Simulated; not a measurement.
Program: an electronic-structure code.

Input:

```yaml
crystal:
  periodic: [false, false, false]
  atoms:
    - { symbol: B, position_ang: [-0.012637, -0.037366, -0.001121] }
    - { symbol: O, position_ang: [0.003161, -0.113278, 1.335035] }
    - { symbol: H, position_ang: [-0.877752, -0.156523, 1.724642] }
    - { symbol: Cl, position_ang: [1.510051, 0.047866, -0.859955] }
    - { symbol: Cl, position_ang: [-1.532323, -0.022099, -0.9015] }
basis:
  gaussian: { orbitals: def2-SVP }
hamiltonian:
  xc: pbe0
md:
  timestep: 2.5
  n_steps: 25
  ensemble: nvt_langevin
  temperature: 300.0
  initial_velocities: maxwell_boltzmann
  seed: 800835
  friction: 0.05
  dt: 0.5
```

Command:

```bash
$ dft run input.yaml --threads 1 --pin off --max-ram 2048MiB --backend cpu --events-out ev --progress --plain --runs-dir out
```

Problem. What happens when this is run?

Solution. The program refused the input.

```
Error: YAML parse error: error: line 21 column 3: unknown field `dt`, expected one of timestep, n_steps, ensemble, temperature, temperature_schedule, friction, pressure, stress_2d, fix_cell, beads, quantum_up_to, nose_hoover, initial_velocities, initial_site_velocities, seed, constraints, density_extrapolation, masses
  --> <input>:21:3
   |
19 |   seed: 800835
20 |   friction: 0.05
21 |   dt: 0.5
   |   ^ unknown field `dt`, expected one of timestep, n_steps, ensemble, temperature, temperature_schedule, friction, pressure, stress_2d, fix_cell, beads, quantum_up_to, nose_hoover, initial_velocities, initial_site_velocities, seed, constraints, density_extrapolation, masses
```

The PBE0/def2-SVP dynamics run behind this (5 atoms in its input) lasted 0.02 s of wall time on one thread of Arm Neoverse V2. The host was shared, and the program was a development build.
